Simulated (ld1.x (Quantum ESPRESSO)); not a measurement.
## Configuration tests for Ni (Z = 28) (PAW)

| Quantity | Value |
| --- | --- |
| Element | nickel |
| Generator | ld1.x (Quantum ESPRESSO) 7.5 |
| Type | PAW |
| Functional | PBE |
| Relativity | scalar-relativistic |
| Frozen core | [Ar] |
| Valence charge | 10 |
| Reference configuration | 3d8 4s2 4p0 |
| Partial waves | 4s (bound): rcut 1.85, rcutus 2.10 bohr; 4s channel at 0.55 Ry: rcut 1.85, rcutus 2.10 bohr; 4p (bound, empty): rcut 2.20, rcutus 2.45 bohr; 4p channel at 3.35 Ry: rcut 2.20, rcutus 2.45 bohr; 3d (bound): rcut 1.15, rcutus 1.55 bohr; 3d channel at 0.35 Ry: rcut 1.15, rcutus 1.55 bohr; 4f channel at 0.05 Ry: rcut 2.15, rcutus 2.50 bohr; 4f channel at 1.4 Ry: rcut 2.15, rcutus 2.50 bohr |
| Local potential | all-electron potential smoothed inside 1.65 bohr (lloc = -1) |
| Core correction | Bessel-smoothed model core inside 1.45 bohr |
| Augmentation charge | PSQ, inside the norm-conserving radii |

Energies are relative to the spin-unpolarised reference configuration 3d8 4s2 4p0; without spin polarisation the order of configurations can differ from experiment. The frozen-core shift is the all-electron ΔE with the core orbitals held at their reference shape minus the fully relaxed ΔE.

Its overlap operator is not positive definite in a basis up to 400 Ry (lowest eigenvalue f -0.95), so the file is unfit for use: the generalised eigenproblem breaks down once the basis is large enough, and its test numbers describe a broken file.

```tsv
valence configuration	charge	ΔE all-electron (eV)	error AE − PS (meV)	frozen-core shift (meV)
3d8 4s1 4p0	+1	9.322	-2.6	+2.4
3d8 4s0 4p0	+2	26.673	-11	+9.5
3d7 4s0 4p0	+3	64.140	-218	+208
3d9 4s1 4p0	0	-1.595	-65	+66
3d7 4s2 4p0	+1	16.120	-140	+139
3d8 4s1.5 4p0	+0.5	3.717	-0.8	+0.7
3d8 4s0 4p2	0	9.502	-3.1	+2.9
```

The ghost test of this file was not conclusive.

The calculation behind this took 4.2 s of wall time on one thread (processor not recorded).
